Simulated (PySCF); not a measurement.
Ionisation energy along the 3-electron series

Calculated with PySCF 2.14 and a two-component X2C-1e Hamiltonian (Gaussian nucleus, no Breit or QED terms), each ion in its own even-tempered basis scaled to its charge; GMP2 freezes nothing and drops the highest virtual spinors. Values in eV. NIST values: (m) measured, (s) semi-empirical, (t) theoretical.

```json
{"ion": "Bi⁸⁰⁺", "configuration": "[He] 2s1", "GHF (screened spin-orbit)": "25696.6", "GMP2 (screened spin-orbit)": "25696.9", "NIST": "25656.9 ± 0.4 (t)"}
{"ion": "Po⁸¹⁺", "configuration": "[He] 2s1", "GHF (screened spin-orbit)": "26432.0", "GMP2 (screened spin-orbit)": "26432.3", "NIST": "26390.4 ± 0.4 (t)"}
{"ion": "At⁸²⁺", "configuration": "[He] 2s1", "GHF (screened spin-orbit)": "27182.6", "GMP2 (screened spin-orbit)": "27182.9", "NIST": "27139 ± 0.4 (t)"}
```

Between Z = 83 and Z = 85 the GMP2 (screened spin-orbit) value grows as Z to the power 2.36.
